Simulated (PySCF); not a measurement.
Ligand exchange on a metal centre used in film growth or etching (Ti CH3-SH). Isolated molecules, 0 K electronic values unless said otherwise. One relaxed conformer stands for each flexible species; it need not be the lowest.

Level of theory: TPSSh-D3(BJ)/def2-TZVP // BP86-D3(BJ)/def2-SVP (PySCF). 

```
species                                      HOMO–LUMO gap (eV)  LUMO (eV)
-------------------------------------------  ------------------  ---------
0 of 4 CH3 replaced by SH ([Ti(CH3)4])                      ___        ___
1 of 4 CH3 replaced by SH                                  4.34      -2.53
2 of 4 CH3 replaced by SH ([Ti(CH3)2(SH)2])                4.18      -2.84
3 of 4 CH3 replaced by SH ([Ti(CH3)(SH)3])                 4.00      -3.17
4 of 4 CH3 replaced by SH ([Ti(SH)4])                      3.73      -3.48
```

Problem. Fill in the missing entries.

Solution. 
- 0 of 4 CH3 replaced by SH ([Ti(CH3)4]), HOMO–LUMO gap (eV): 4.77
- 0 of 4 CH3 replaced by SH ([Ti(CH3)4]), LUMO (eV): -2.01
